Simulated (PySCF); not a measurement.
Molecule: SMILES F[Se](=O)(=O)F, F₂O₂Se.

Atom-mapped SMILES (the numbers label the heavy atoms): `[O:1]=[Se:2](=[O:3])([F:4])[F:5]`.

Geometry PBE0-D3(BJ)/def2-SVP throughout; GIAO in PySCF 2.14.0 with density-fitted response routines, gas phase, one conformer, non-relativistic; equivalent atoms averaged; basis pcSseg-2.

**Question.** How do the shifts δ (against H2O, Me2Se, CFCl3 at the same level) depend on the functional? (ppm; last column core-seconds on shared hosts with different chips, so compare them loosely; the GGAs took longer than the global hybrids here, which isn't the general rule, and the cause wasn't traced)

**Answer.** 
```tsv
functional	kind	O1/O3	Se2	F4/F5	core-s
HF	Hartree–Fock	249.8	1070.6	54.0	12
LDA	LDA	373.1	948.6	90.6	28
PBE	GGA	347.7	898.0	76.6	31
BLYP	GGA	358.1	858.1	80.4	31
BP86	GGA	350.9	906.5	79.7	33
OPBE	GGA	323.6	903.6	70.1	31
KT2	GGA	341.1	883.9	65.4	25
KT3	GGA	328.8	842.1	63.2	24
B97-D	GGA	346.3	872.4	81.0	25
B3LYP	global hybrid	341.3	950.3	80.1	16
PBE0	global hybrid	325.5	998.2	75.6	15
mPW1PW91	global hybrid	328.4	998.4	77.9	15
WP04	global hybrid	358.5	828.8	89.3	14
B97-2	global hybrid	324.2	970.8	75.9	20
BHandHLYP	global hybrid	311.5	1030.5	72.9	14
CAM-B3LYP	range-separated hybrid	330.9	1003.6	83.4	19
wB97X-D	range-separated hybrid	318.4	1004.1	79.2	18
LC-wPBE	range-separated hybrid	303.2	1057.6	83.2	24
```

**Question.** Which nucleus moves most, in ppm?

**Answer.** Se2 (selenium bonded to 2 F, 2 O): from 828.8 ppm with WP04 to 1070.6 ppm with HF. The smallest spread is 36.6 ppm, at F4/F5.

Relativistic effects, spin–orbit coupling among them, are left out; they matter for Se and for the light atoms bonded to it.
